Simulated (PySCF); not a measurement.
These 5 structures share the formula C4H11BO2. Method: PBE0-D3(BJ)/def2-SVP geometry optimisation, gas phase in PySCF. One conformer each; no zero-point energy, no entropy. No frequencies were run at this level. Point groups hold within 0.08 Å.

Question: Order them by energy at this level, lowest first, and give relative energies in kJ/mol.
A. `[CH3:1][CH2:2][B:3]([O:4][CH3:5])[O:6][CH3:7]` with C1–C2–B3–O4 179°, C2–B3–O4–C5 0°, C2–B3–O6–C7 -179°
B. `[CH3:1][CH2:2][O:3][BH:4][O:5][CH2:6][CH3:7]` with C1–C2–O3–B4 -104°, C2–O3–B4–O5 177°, O3–B4–O5–C6 1°, B4–O5–C6–C7 84°
C. `[CH3:1][CH2:2][C@H:3]([CH3:4])[B:5]([OH:6])[OH:7]` with C1–C2–C3–C4 -178°, C2–C3–B5–O6 -129°, C3–B5–O6–H 2°, C3–B5–O7–H 179°
D. `[CH3:1][CH2:2][CH2:3][CH2:4][B:5]([OH:6])[OH:7]` with C1–C2–C3–C4 180°, C2–C3–C4–B5 -179°, C3–C4–B5–O6 -125°, C4–B5–O6–H 180°, C4–B5–O7–H 180° (1-butaneboronic acid)
E. `[CH3:1][CH2:2][CH2:3][O:4][B:5]([CH3:6])[OH:7]` with C1–C2–C3–O4 176°, C2–C3–O4–B5 173°, C3–O4–B5–C6 -1°, O4–B5–O7–H 1°

Answer: C (0.0), D (11.0), E (25.0), A (97.5), B (106.7).

As drawn, the lowest has an O–H bond, which the highest lacks. Neighbours about 10 kJ/mol apart or less (CCB(OC)OC and CCOBOCC) can change places with a better method, another conformer or zero-point energy.

```json
{"SMILES": "CC[C@H](C)B(O)O", "E (Eh)": "-333.84840", "E rel (kJ/mol)": "0.0", "dipole (D)": "1.32", "point group": "C1", "A, B, C (MHz)": "2829, 2034, 1607"}
{"SMILES": "CCCCB(O)O", "E (Eh)": "-333.84422", "E rel (kJ/mol)": "11.0", "dipole (D)": "2.65", "point group": "C1", "A, B, C (MHz)": "6454, 1001, 925.7"}
{"SMILES": "CCCOB(C)O", "E (Eh)": "-333.83887", "E rel (kJ/mol)": "25.0", "dipole (D)": "1.77", "point group": "–", "A, B, C (MHz)": "6396, 1116, 974.3"}
{"SMILES": "CCB(OC)OC", "E (Eh)": "-333.81126", "E rel (kJ/mol)": "97.5", "dipole (D)": "1.45", "point group": "–", "A, B, C (MHz)": "2622, 2311, 1267"}
{"SMILES": "CCOBOCC", "E (Eh)": "-333.80774", "E rel (kJ/mol)": "106.7", "dipole (D)": "1.71", "point group": "C1", "A, B, C (MHz)": "5865, 1221, 1150"}
```

Question: How do the relative energies change in single points at PBE0/pcSseg-1 (no added dispersion term) on the same geometries?

Answer: 
| SMILES | PBE0-D3(BJ)/def2-SVP (kJ/mol) | PBE0/pcSseg-1 (kJ/mol) | shift |
| --- | --- | --- | --- |
| CC[C@H](C)B(O)O | 0.0 | 0.0 | 0.0 |
| CCCCB(O)O | 11.0 | 7.6 | -3.4 |
| CCCOB(C)O | 25.0 | 19.9 | -5.1 |
| CCB(OC)OC | 97.5 | 91.4 | -6.1 |
| CCOBOCC | 106.7 | 100.8 | -5.9 |

Each column counts from its own lowest isomer. The order is unchanged; the largest shift is 6.1 kJ/mol.

Wall times with 18 atoms in the input: PBE0/pcSseg-1 NMR shielding (5 runs), 17 to 47 s each; PBE0-D3(BJ)/def2-SVP geometry optimisation (5 runs), 70 s to 2.6 min each. They ran on one thread of various Arm Neoverse processors (where recorded). The times give a sense of scale, and aren't a controlled comparison. Some hosts were shared with other jobs.
